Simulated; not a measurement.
`CC[SiH](C)F` + H₂ → `CC[SiH2]C` + H–F at 298.15 K and 1 bar (hydrogenolysis of the Si–F bond).

Program: an electronic-structure code. Geometries: PBE0-D4/def2-TZVP. ΔE: electronic, gas phase. CCSD(T)/CBS is the MP2 limit (def2-TZVPP, def2-QZVPP) plus CCSD(T) − MP2 in def2-TZVPP, frozen cores. This one scheme is used for every species. One conformer a species, not always the lowest.

| species | CCSD(T)/CBS energy (Eh) | H − E (kJ/mol) | S (J/(mol·K)) |
| --- | --- | --- | --- |
| `CC[SiH](C)F` | -508.54021 | 322.0 | 357.1 |
| H₂ | -1.17544 | 35.1 | 130.4 |
| `CC[SiH2]C` | -409.27248 | 333.2 | 336.1 |
| H–F | -100.39570 | 33.5 | 173.6 |

H − E and S are ideal-gas, rigid-rotor, harmonic terms from PBE0-D4/def2-TZVP, for one conformer and one mirror image of each species. For small species the MP2-based limit differs from directly extrapolated CCSD(T) by up to some mEh (0.8 for H₂); such offsets cancel only in part. 1 Eh = 2625.50 kJ/mol, R = 8.31446 J/(mol·K).

By hand: ΔE, ΔH, ΔS and ΔG.

ΔE = (-409.27248) + (-100.39570) − (-508.54021) − (-1.17544) = 0.04747 Eh = 124.6 kJ/mol. Δ(H − E) = 333.2 + 33.5 − 322.0 − 35.1 = 9.6, so ΔH = 134.2 kJ/mol. ΔS = 336.1 + 173.6 − 357.1 − 130.4 = 22.2 J/(mol·K). ΔG = 134.2 − 298.15 × (22.2)/1000 = 127.6 kJ/mol.

By hand: the equilibrium constant, and the temperature at which ΔG would vanish if ΔH and ΔS stayed fixed.

log₁₀ K = −ΔG/(RT ln 10) = -22.4. ΔG = 0 at ΔH/ΔS = 6045 K, far beyond where these terms or the molecules hold.

ΔH outweighs TΔS. A doubt of 5 kJ/mol in ΔE shifts log₁₀ K by 0.9 here. Other conformers and mirror images would add mixing entropy, several J/(mol·K) or more a flexible species. These are equilibria of isolated gas molecules and say nothing of rates. Largest T1 diagnostic: 0.010 (customary marks: 0.02 for closed shells, 0.045 for open ones).

Wall-clock times of runs on species here (2 to 14 atoms): CCSD(T)/def2-QZVPP single point (2 runs), 0.15 to 0.75 s each on 2 threads; PBE0-D4/def2-TZVP relaxation (4 runs), 0.15 to 13 s each on 2 to 4 threads; MP2/def2-QZVPP single point (2 runs), 10 to 18 s each on 4 threads; PBE0-D4/def2-TZVP vibrational analysis (4 runs), 0.15 s to 1.9 min each on 2 to 4 threads. They ran on AMD EPYC 9R45 or Intel Xeon Platinum 8488C (where recorded). Some hosts were shared, so the times are rough. The program was a development build.
